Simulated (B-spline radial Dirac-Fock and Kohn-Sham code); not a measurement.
# Auger decay of the 3d5/2 hole in Bk⁴⁺

System: Bk⁴⁺ in the configuration [Rn] 5f7, inside a Watson sphere of charge -4 and radius 2.2 Å (a model of the Madelung potential; inside it an electron's potential energy is raised by 26.2 eV).

Level of theory: one-electron (LDA, Dirac) transition rates at Dirac-Fock energies; a radial finite-basis atomic code. Kinetic energies are configuration averages from the vacuum level; the two-hole energies are estimated from single-hole states.

```csv
transition,kinetic energy (eV),width (meV),share (%)
M5-N1N5,1401.7,125,3.1
M5-N2N5,1586.7,126,3.1
M5-N1N7,1804.2,72.6,1.8
M5-N3N5,1906.2,178,4.4
M5-N2N7,1990.3,47.7,1.2
M5-N4N5,2197.0,259,6.4
M5-N5N5,2254.8,284,7.0
M5-N4N7,2601.1,160,3.9
M5-N5N6,2643.4,249,6.1
M5-N5N7,2661.0,405,10.0
M5-N5O1,2765.0,27.9,0.7
M5-N5O2,2842.8,30.4,0.8
M5-N5O3,2923.1,43.9,1.1
M5-N4O5,2996.3,35.2,0.9
M5-N5O4,3040.6,52.2,1.3
M5-N6N7,3046.8,723,17.8
M5-N5O5,3053.3,96.0,2.4
M5-N7N7,3062.9,492,12.2
M5-N6O5,3443.2,31.7,0.8
M5-N7O4,3445.7,29.6,0.7
M5-N7O5,3458.3,63.5,1.6
M5-N6O7,3571.2,32.1,0.8
M5-N7O6,3584.3,39.3,1.0
M5-N7O7,3586.2,49.0,1.2
```

The listed channels hold 90 % of the non-radiative rate. Summed by principal shells, of 4.05 eV in all: MNN 80.7 %, MNO 17.4 %, MOO 1.0 %, MNP 0.7 %.

Values without a named source are computed, but for edge energies of neutral atoms, which are taken from tables.
